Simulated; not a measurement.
Reactions of `[NH2][Mo](=[S])(=[S])[Cl]`.

Isolated molecules relaxed with PBE0-D4/def2-TZVP; ΔE leaves out vibrations. CCSD(T)/CBS adds triple-zeta CCSD(T) − MP2 to the extrapolated MP2 energy (def2 sets, frozen cores). This one scheme is used for every species. DFT in def2-TZVPP. B3LYP here is the variant with VWN-RPA as its local correlation; programs differ in this. Elements past krypton have def2 core potentials. For Mo outer-core shells are correlated without core-valence functions, which leaves a few kJ/mol of doubt a bond. Each species was taken in one conformer, which may not be the lowest.

```json
{"reaction": "`[NH2][Mo](=[S])(=[S])[Cl]` + H–F → `[NH2][Mo]([F])(=[S])=[S]` + HCl", "B3LYP-D4 (eV)": "0.13", "B97M-V (eV)": "0.04", "PBE0-D4 (eV)": "0.18", "CCSD(T)/def2-SVP (eV)": "0.12", "CCSD(T)/CBS(def2) (eV)": "0.27"}
{"reaction": "`[NH2][Mo](=[S])(=[S])[Cl]` + H₂O → `[NH2][Mo]([OH])(=[S])=[S]` + HCl", "B3LYP-D4 (eV)": "0.45", "B97M-V (eV)": "0.42", "PBE0-D4 (eV)": "0.48", "CCSD(T)/def2-SVP (eV)": "0.41", "CCSD(T)/CBS(def2) (eV)": "0.55"}
{"reaction": "`[NH2][Mo](=[S])(=[S])[Cl]` + H–F → `[F][Mo](=[S])(=[S])[Cl]` + NH₃", "B3LYP-D4 (eV)": "-0.32", "B97M-V (eV)": "-0.47", "PBE0-D4 (eV)": "-0.26", "CCSD(T)/def2-SVP (eV)": "-0.21", "CCSD(T)/CBS(def2) (eV)": "-0.20"}
{"reaction": "`[NH2][Mo](=[S])(=[S])[Cl]` + HCl → `[S]=[Mo](=[S])([Cl])[Cl]` + NH₃", "B3LYP-D4 (eV)": "-0.47", "B97M-V (eV)": "-0.52", "PBE0-D4 (eV)": "-0.46", "CCSD(T)/def2-SVP (eV)": "-0.33", "CCSD(T)/CBS(def2) (eV)": "-0.48"}
{"reaction": "`[NH2][Mo](=[S])(=[S])[Cl]` + NH₃ → `[NH2][Mo]([NH2])(=[S])=[S]` + HCl", "B3LYP-D4 (eV)": "0.74", "B97M-V (eV)": "0.79", "PBE0-D4 (eV)": "0.74", "CCSD(T)/def2-SVP (eV)": "0.68", "CCSD(T)/CBS(def2) (eV)": "0.78"}
{"reaction": "`[NH2][Mo](=[S])(=[S])[Cl]` + CH₄ → `[CH3][Mo](=[S])(=[S])[Cl]` + NH₃", "B3LYP-D4 (eV)": "0.99", "B97M-V (eV)": "0.99", "PBE0-D4 (eV)": "0.93", "CCSD(T)/def2-SVP (eV)": "1.05", "CCSD(T)/CBS(def2) (eV)": "0.88"}
{"reaction": "`[NH2][Mo](=[S])(=[S])[Cl]` + H₂O → `[OH][Mo](=[S])(=[S])[Cl]` + NH₃", "B3LYP-D4 (eV)": "-0.14", "B97M-V (eV)": "-0.23", "PBE0-D4 (eV)": "-0.11", "CCSD(T)/def2-SVP (eV)": "-0.08", "CCSD(T)/CBS(def2) (eV)": "-0.06"}
```

Largest T1 diagnostic: 0.025, for `[CH3][Mo](=[S])(=[S])[Cl]`, so its coupled-cluster energy is less sure.

Wall-clock times of runs on species here (2 to 9 atoms): PBE0-D4/def2-TZVPP single point (13 runs), 0.15 to 5.5 s each; B3LYP-D4/def2-TZVPP single point (13 runs), 0.25 to 8 s each; B97M-V/def2-TZVPP single point (13 runs), 0.45 to 14 s each; PBE0-D4/def2-TZVP relaxation (13 runs), 0.65 to 37 s each; PBE0-D4/def2-TZVP vibrational analysis (13 runs), 0.8 s to 2.8 min each; CCSD(T)/def2-TZVPP single point (13 runs), 0.25 s to 5.9 min each. They ran on 2 to 4 threads of various AMD EPYC, Arm Neoverse and Intel Xeon processors (where recorded). Some hosts were shared, and the program was a development build.
